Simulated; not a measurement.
Q: Po, configuration [Hg] 6p4. All-electron calculation, Dirac Kohn-Sham, LDA (Slater exchange, Perdew-Wang correlation), spin-unpolarised, spherical densities, finite nucleus; open shells are shared between the two j in proportion to 2j + 1; Fermi nuclear charge, rms radius 5.5628 fm. Program: a radial shooting solver on a logarithmic mesh with Libxc functionals.

Spin-orbit splittings of the eigenvalues, e(l+1/2) - e(l-1/2), with zeta = 2 splitting/(2l+1) and mean radii in bohr:

shell  occ.  splitting (eV)  zeta (eV)  <r> j=l-1/2  <r> j=l+1/2
2p        6            2454       1636      0.05293      0.06210
3p        6           551.1      367.4       0.1588       0.1755
3d       10           116.5      46.60       0.1521       0.1572
4p        6           137.0      91.32       0.3705       0.4056
4d       10           25.57      10.23       0.4081       0.4192
4f       14           5.982      1.709       0.4262       0.4322
5p        6               ?          ?       0.8585       0.9469
5d       10           3.462      1.385        1.154        1.195
6p        4           2.473      1.649        2.533        2.944

Estimate the 5p splitting.

A: 27.39 eV (zeta = 18.26 eV).

Cost: the calculation behind this took 3.9 s of wall time on one thread (processor not recorded).
